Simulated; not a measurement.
Values are calculated unless marked as measured or tabulated.
Species: W IV. Configuration: [Kr] 4d10 4f14 5s1.75 5p6 5d3 6d0.25 (fractional occupations, a model configuration).

Code: a radial shooting solver on a logarithmic mesh with Libxc functionals. Model: Dirac Kohn-Sham, B86b exchange with PBE correlation, spin-unpolarised, spherical densities, point nucleus; open shells fill j = l - 1/2 first.

Energy parts (hartree):
part                       energy
total                 -16164.4531
kinetic                18216.7312
electron-nucleus      -40299.1316
Hartree                 6243.3473
exchange-correlation    -325.4000

Orbitals (lengths in bohr, moments of r in powers of bohr; <r^-3> diverges for s and p1/2):
| orbital | occ. | eigenvalue (hartree) | <r^-3> | <r^2> |
|---|---|---|---|---|
| 1s1/2 | 2 | -2551.792 | - | 0.0004628 |
| 2s1/2 | 2 | -441.0826 | - | 0.007059 |
| 2p1/2 | 2 | -421.7966 | - | 0.005041 |
| 2p3/2 | 4 | -372.0699 | 16330 | 0.006242 |
| 3s1/2 | 2 | -102.4712 | - | 0.04611 |
| 3p1/2 | 2 | -93.89294 | - | 0.04232 |
| 3p3/2 | 4 | -83.13968 | 3693 | 0.04890 |
| 3d3/2 | 4 | -68.71865 | 638.5 | 0.03792 |
| 3d5/2 | 6 | -66.38070 | 543.0 | 0.03972 |
| 4s1/2 | 2 | -22.06282 | - | 0.2282 |
| 4p1/2 | 2 | -18.50636 | - | 0.2354 |
| 4p3/2 | 4 | -16.01525 | 856.2 | 0.2708 |
| 4d3/2 | 4 | -10.17992 | 129.7 | 0.2954 |
| 4d5/2 | 6 | -9.72096 | 108.0 | 0.3087 |
| 4f5/2 | 6 | -2.42105 | 19.68 | 0.4513 |
| 4f7/2 | 8 | -2.33857 | 18.75 | 0.4661 |
| 5s1/2 | 1.75 | -4.04115 | - | 1.267 |
| 5p1/2 | 2 | -2.98030 | - | 1.532 |
| 5p3/2 | 4 | -2.60984 | 125.5 | 1.795 |
| 5d3/2 | 3 | -1.22307 | 10.59 | 3.360 |
| 5d5/2 | 0 | -1.18650 | 8.685 | 3.534 |
| 5f5/2 | 0 | -0.39367 | 0.1885 | 21.11 |
| 5f7/2 | 0 | -0.39295 | 0.1877 | 21.25 |
| 6s1/2 | 0 | -1.07751 | - | 7.441 |
| 6p1/2 | 0 | -0.83557 | - | 10.01 |
| 6p3/2 | 0 | -0.78040 | 19.21 | 11.34 |
| 6d3/2 | 0.25 | -0.48380 | 1.846 | 22.16 |
| 6d5/2 | 0 | -0.47730 | 1.570 | 22.79 |

The highest occupied level is 6d3/2 at -13.165 eV. The configuration is held as typed, so some empty levels lie below it. Summed over all electrons, <r^2> = 40.38 bohr^2, which gives a Langevin (diamagnetic) susceptibility term of -32 x 10^-6 cm^3/mol.

The calculation behind this needed 0.24 s of wall time on one thread (processor not recorded).
